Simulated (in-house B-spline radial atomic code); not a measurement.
Atomic self-consistent-field run: Mt4+. Method: scalar-relativistic (X2C) BHandHLYP, spin-polarised, spherical fractional occupations, Fermi nucleus of rms radius 6.01962 fm. Calculated with a B-spline radial code for spherical atoms.

Command:
```bash
python run_scf.py task.json out
```
Settings (nuclear radius in fm, mass in u):
```
Z                109
configuration    [Rn] 5f14 6d5
hamiltonian      x2c
method           bhandhlyp
spin_polarised   True
nucleus          fermi
rms_radius       6.01962
atomic_mass      277.15353
speed_of_light   137.035999084
```

Output (hartree, bohr):
```
 radial grid: 72 intervals, B-splines of order 8, outer radius 40.8511 bohr

 iter        energy (Eh)    residual
    1      -43670.587882    2.84e+00
    2      -43678.313383    2.77e-01
    3      -43679.035128    1.15e-01
    4      -43679.103142    4.45e-02
    5      -43679.111391    1.14e-02
    6      -43679.112311    1.18e-03
    7      -43679.112320    1.18e-04
    8      -43679.112320    4.00e-05
    9      -43679.112320    2.71e-06
   10      -43679.112320    1.92e-07

 total energy                    -43679.11232
 kinetic                           60554.3531
 electron-nucleus                -119216.8448
 Hartree                           15658.5257
 exact exchange                     -331.8946
 exchange-correlation               -343.2517

 orbital      occ     eigenvalue          <r>       <r^2>       <1/r>       r_max
 1s up      1.000     -6543.1467   0.00928515  0.00013032     215.328     0.00452
 1s down    1.000     -6543.1477   0.00928515  0.00013032     215.328     0.00452
 2s up      1.000     -1318.1156    0.0420982  0.00218109      53.453      0.0359
 2s down    1.000     -1318.1055    0.0420981  0.00218108     53.4534      0.0359
 2p up      3.000     -1026.1581    0.0418805  0.00217888     31.5602     0.03184
 2p down    3.000     -1026.1472    0.0418803  0.00217886     31.5604     0.03184
 3s up      1.000      -353.5699      0.11193   0.0145286     18.0189      0.1044
 3s down    1.000      -353.5671     0.111929   0.0145284     18.0188      0.1044
 3p up      3.000      -274.7984     0.119784   0.0168006      12.367      0.1108
 3p down    3.000      -274.7951     0.119783   0.0168002      12.367      0.1108
 3d up      5.000      -217.6021     0.111877   0.0146302     10.7081     0.09234
 3d down    5.000      -217.5940      0.11188   0.0146308     10.7079     0.09235
 4s up      1.000      -101.4102     0.240673   0.0656174     7.42682      0.2318
 4s down    1.000      -101.4007     0.240679   0.0656198     7.42637      0.2318
 4p up      3.000       -75.6171     0.265585    0.080317     5.54821      0.2547
 4p down    3.000       -75.6085     0.265586   0.0803158     5.54796      0.2547
 4d up      5.000       -53.9939     0.276637   0.0880417     4.82708      0.2594
 4d down    5.000       -53.9811     0.276655   0.0880514     4.82658      0.2594
 5s up      1.000       -27.0105     0.480918    0.258808     3.31208      0.4647
 5s down    1.000       -26.9857     0.480999    0.258913     3.31185      0.4647
 5p up      3.000       -18.4317     0.547885     0.33706     2.57736      0.5238
 5p down    3.000       -18.4082     0.548129    0.337342      2.5758       0.524
 4f up      7.000       -34.4179     0.263957   0.0803904     4.43881      0.2191
 4f down    7.000       -34.4109     0.263939   0.0803783     4.43903      0.2191
 5d up      5.000       -10.6687     0.626556    0.445067     2.14692      0.5818
 5d down    5.000       -10.6439     0.626711    0.445085     2.14527      0.5822
 6s up      1.000        -6.0724      1.01213     1.14271     1.40331      0.9412
 6s down    1.000        -5.9739      1.00089     1.11688     1.42458      0.9359
 6p up      3.000        -3.8033      1.24152     1.72322     1.05996       1.129
 6p down    3.000        -3.6106      1.22637     1.68315     1.07877       1.118
 5f up      7.000        -3.7180     0.776876    0.706357     1.67418      0.6556
 5f down    7.000        -3.6856     0.769097    0.689888     1.68701      0.6547
 6d up      5.000        -1.8630      1.69019     3.22278    0.752542       1.471
```


One-electron X2C: radii and densities carry no picture-change correction, so inner-shell <1/r> comes out high (for 1s by about 2 % at Z = 33, 5 % at 54, 10 % at 75, 30 % at 118) and <r> low.

Cost: the run behind this took 0.46 s of wall time on one thread (processor not recorded).
